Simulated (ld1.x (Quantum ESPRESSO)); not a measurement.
# Which change was made? (No, ultrasoft)

```json
{
 "Element": "nobelium (No)",
 "Generator": "ld1.x (Quantum ESPRESSO) 7.5",
 "Type": "ultrasoft",
 "Functional": "PBE",
 "Relativity": "scalar-relativistic",
 "Frozen core": "[Xe] 4f14 5d10",
 "Valence charge": "24",
 "Reference configuration": "5f14 6s2 6p6 6d0 7s1.5 7p0.5",
 "Partial waves": "6s (bound): rcut 1.60, rcutus 2.15 bohr; 7s (bound): rcut 1.60, rcutus 2.15 bohr; 6p (bound): rcut 2.10, rcutus 2.20 bohr; 7p (bound): rcut 2.10, rcutus 2.20 bohr; 6d (bound, empty): rcut 2.50, rcutus 2.85 bohr; 6d channel at 2.85 Ry: rcut 2.50, rcutus 2.85 bohr; 5f (bound): rcut 1.45, rcutus 1.55 bohr; 5f channel at 2 Ry: rcut 1.45, rcutus 1.55 bohr",
 "Local potential": "all-electron potential smoothed inside 2.35 bohr (lloc = -1)",
 "Core correction": "a·sin(br)/r model core, default radius (core density twice the valence density)",
 "Augmentation charge": "PSQ, inside the norm-conserving radii"
}
```

Cutoffs, loose and tight: the cutoffs (Ry, on a coarse ladder) from which the occupation-weighted sum of valence levels, in a spherical-Bessel basis at the reference potential, stays within 10 and 1 mRy of its value at 400 Ry. They do not see the model core or the augmentation charge, which bear on the density cutoff. Test errors are all-electron minus pseudo excitation energies from the reference, over the configurations 5f14 6s2 6p6 6d0 7s2 7p0; 5f14 6s2 6p6 6d0 7s1 7p0; 5f14 6s2 6p6 6d0 7s0 7p0; 5f14 6s2 6p6 6d0 7s1.5 7p0; 5f14 6s1 6p6 6d0 7s2 7p0; 5f14 6s2 6p5 6d0 7s2 7p0; 5f14 6s2 6p6 6d0.5 7s1.5 7p0; variants that change the core or the reference have their own tests. The largest error is taken over the tests solved by every variant that gives reliable tests at all, those not shown here included: 5f14 6s2 6p6 6d0 7s0 7p0; 5f14 6s2 6p6 6d0 7s1 7p0; 5f14 6s2 6p6 6d0 7s1.5 7p0; 5f14 6s2 6p6 6d0 7s2 7p0.

The base gives: outcome: generated, overlap not positive; bound ghosts: not determined (overlap not positive); largest test error (meV): -16.

Question: After one change the result is: outcome: generated; cutoff, loose: 160 Ry; cutoff, tight: 230 Ry; bound ghosts: none; largest test error (meV): -14. Which change was it?
A. all radii but the core radius scaled by about 1.17 (s 2.52, p 2.58, d 3.34, f 1.82 bohr, rcut 1.88/2.46/2.92/1.70); local potential all-electron potential smoothed inside 2.74 bohr (lloc = -1)
B. all radii but the core radius scaled by about 0.88 (s 1.90, p 1.94, d 2.52, f 1.36 bohr, rcut 1.42/1.86/2.20/1.28); local potential all-electron potential smoothed inside 2.08 bohr (lloc = -1)
C. all radii but the core radius scaled by about 0.76 (s 1.64, p 1.68, d 2.18, f 1.18 bohr, rcut 1.22/1.60/1.90/1.10); local potential all-electron potential smoothed inside 1.80 bohr (lloc = -1)
D. all radii but the core radius scaled by about 1.29 (s 2.78, p 2.84, d 3.70, f 2.00 bohr, rcut 2.08/2.72/3.24/1.88); local potential all-electron potential smoothed inside 3.04 bohr (lloc = -1)

Answer: C. The others give: all radii but the core radius scaled by about 0.88 (s 1.90, p 1.94, d 2.52, f 1.36 bohr, rcut 1.42/1.86/2.20/1.28); local potential all-electron potential smoothed inside 2.08 bohr (lloc = -1) → outcome: generated, overlap not positive; bound ghosts: not determined (overlap not positive); largest test error (meV): -22 | all radii but the core radius scaled by about 1.17 (s 2.52, p 2.58, d 3.34, f 1.82 bohr, rcut 1.88/2.46/2.92/1.70); local potential all-electron potential smoothed inside 2.74 bohr (lloc = -1) → outcome: generated; cutoff, loose: 55 Ry; cutoff, tight: 90 Ry; bound ghosts: none; largest test error (meV): -11 | all radii but the core radius scaled by about 1.29 (s 2.78, p 2.84, d 3.70, f 2.00 bohr, rcut 2.08/2.72/3.24/1.88); local potential all-electron potential smoothed inside 3.04 bohr (lloc = -1) → outcome: generated; cutoff, loose: 35 Ry; cutoff, tight: 70 Ry; bound ghosts: none; largest test error (meV): test run stopped at test 1 of 7 (negative rho). A file whose overlap is not positive is unfit for use, and its test errors describe a broken file.

Cost: 5 timed runs behind this needed 2.1 to 4 s of wall time each (median 2.7 s), on one thread (processor not recorded).
